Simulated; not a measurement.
Reaction (formal exchange of groups at a B–N bond): `BN(CC)C(C)(C)C` + `CB(N)[SiH3]` → `BCB(N)[SiH3]` + `CCNC(C)(C)C`

Calculated with an electronic-structure code (gas phase, PBE0-D4/def2-TZVP geometries, no zero-point term in ΔE). CBS: MP2 limit from def2 TZ/QZ plus the TZ coupled-cluster correction, frozen cores. DFT in def2-TZVPP. B3LYP here is the variant with VWN-RPA as its local correlation; programs differ in this. One conformer a species, not always the lowest.

`BN(CC)C(C)(C)C`:

```xyz
24

B    -1.888   -0.708    0.532
N    -0.728    0.007    0.268
C    -0.858    1.439   -0.022
C    -1.357    1.725   -1.426
C     0.649   -0.530    0.286
C     1.409    0.058    1.477
C     1.375   -0.181   -1.015
C     0.643   -2.045    0.427
H    -2.924   -0.102    0.524
H    -1.883   -1.877    0.761
H    -1.551    1.874    0.701
H     0.101    1.934    0.138
H    -1.453    2.803   -1.585
H    -2.338    1.270   -1.578
H    -0.680    1.327   -2.184
H     1.485    1.145    1.424
H     2.425   -0.342    1.510
H     0.905   -0.203    2.410
H     0.856   -0.614   -1.873
H     2.389   -0.588   -0.989
H     1.459    0.896   -1.169
H     1.674   -2.404    0.397
H     0.199   -2.363    1.371
H     0.090   -2.520   -0.385
```

`CB(N)[SiH3]`:

Z-matrix (Å, degrees):
```
C
B 1 1.573
H 1 1.095 2 110.8
H 1 1.095 2 113.7 3 121.7
H 1 1.095 2 110.7 3 -116.7
N 2 1.392 1 120.4 3 -121.9
Si 2 2.029 1 121.5 3 58.1
H 6 1.006 2 123.8 1 -180.0
H 6 1.009 2 122.7 1 0.1
H 7 1.492 2 111.7 1 59.2
H 7 1.494 2 112.3 1 179.6
H 7 1.492 2 111.6 1 -60.0
```

`BCB(N)[SiH3]`:

```xyz
14

B    -0.783   -1.813    0.533
C     0.467   -1.297   -0.200
B     0.339    0.264    0.124
N     0.552    0.708    1.427
Si   -0.181    1.596   -1.306
H    -1.861   -1.800    0.008
H    -0.719   -2.154    1.682
H     0.450   -1.446   -1.281
H     1.406   -1.660    0.228
H     0.495    1.675    1.698
H     0.793    0.091    2.188
H    -0.319    2.985   -0.773
H    -1.478    1.220   -1.937
H     0.840    1.632   -2.393
```

`CCNC(C)(C)C`:

Cartesian coordinates in Å:
```
C 1.256 2.274 0.394
C 0.058 1.496 0.915
N -0.671 0.748 -0.095
C -0.407 -0.684 -0.243
C -0.984 -1.421 0.963
C -1.150 -1.128 -1.496
C 1.078 -1.031 -0.390
H 1.723 2.857 1.192
H 2.014 1.614 -0.034
H 0.947 2.978 -0.385
H 0.379 0.808 1.701
H -0.630 2.198 1.402
H -0.583 1.204 -0.994
H -0.481 -1.134 1.890
H -2.046 -1.194 1.068
H -0.863 -2.501 0.846
H -0.755 -0.622 -2.383
H -2.213 -0.890 -1.411
H -1.044 -2.204 -1.652
H 1.649 -0.721 0.488
H 1.507 -0.538 -1.267
H 1.216 -2.109 -0.508
```

| level | ΔE (kcal/mol) | difference from CCSD(T)/CBS |
| --- | --- | --- |
| revPBE-D4 | 31.8 | -1.2 |
| r2SCAN-D4 | 32.0 | -1.0 |
| B3LYP-D4 | 33.0 | 0.0 |
| ωB97M-V | 32.4 | -0.6 |
| BHLYP | 31.6 | -1.4 |
| LC-ωPBE | 31.4 | -1.6 |
| RPA@PBE/def2-TZVPP | 33.0 | 0.0 |
| CCSD(T)/def2-SVP | 35.2 | 2.2 |
| HF/def2-TZVPP | 29.2 | -3.8 |
| SCS-MP2/def2-QZVPP | 33.1 | 0.1 |
| CCSD(T)/CBS | 33.0 | 0 |

Largest T1 diagnostic among the species: 0.013.

At CCSD(T), def2-SVP lies +2.2 kcal/mol from the extrapolated value and def2-TZVPP +0.3 kcal/mol. The D4 term adds +1.2 kcal/mol with B3LYP and +0.7 kcal/mol with PBE0; it sums over pairs of atoms, weighted by their polarisabilities, and B3LYP, whose exchange is more repulsive, gets the larger term. Leaving LDA and LC-ωPBE aside and taking each functional with its dispersion term where it has one, the values, not all of them listed here, spread over 1.6 kcal/mol, from B97M-V to CAM-B3LYP-D4. LDA lies +3.5 kcal/mol from PBE without D4.

CCSD(T)/CBS has its own doubt, a few kJ/mol and more with outer-core shells, so smaller differences from it don't rank the levels.

Wall-clock times of runs on species here (12 to 24 atoms): PBE0-D4/def2-TZVPP single point (4 runs), 2.4 to 5 s each on 2 to 4 threads, plus one NVIDIA H100 GPU for 2 of the runs; LC-wPBE/def2-TZVPP single point (4 runs), 2.2 to 4.6 s each on 2 to 4 threads, plus one NVIDIA H100 GPU for 2 of the runs; CCSD(T)/def2-SVP single point (4 runs), 2.7 to 6.5 s each on 2 to 4 threads, plus one NVIDIA H100 GPU for 2 of the runs; wB97M-V/def2-TZVPP single point (4 runs), 4.2 to 21 s each on 2 to 4 threads, plus one NVIDIA H100 GPU for 2 of the runs; MP2/def2-QZVPP single point (4 runs), 7.5 to 39 s each on 2 to 4 threads, plus one NVIDIA H100 GPU for 2 of the runs; PBE0-D4/def2-TZVP vibrational analysis (2 runs), 2.3 to 3.9 min each on 2 to 4 threads. They ran on various AMD EPYC, Arm Neoverse and Intel Xeon processors (where recorded). Some hosts and some GPUs were shared, so the times are rough. The program was a development build.
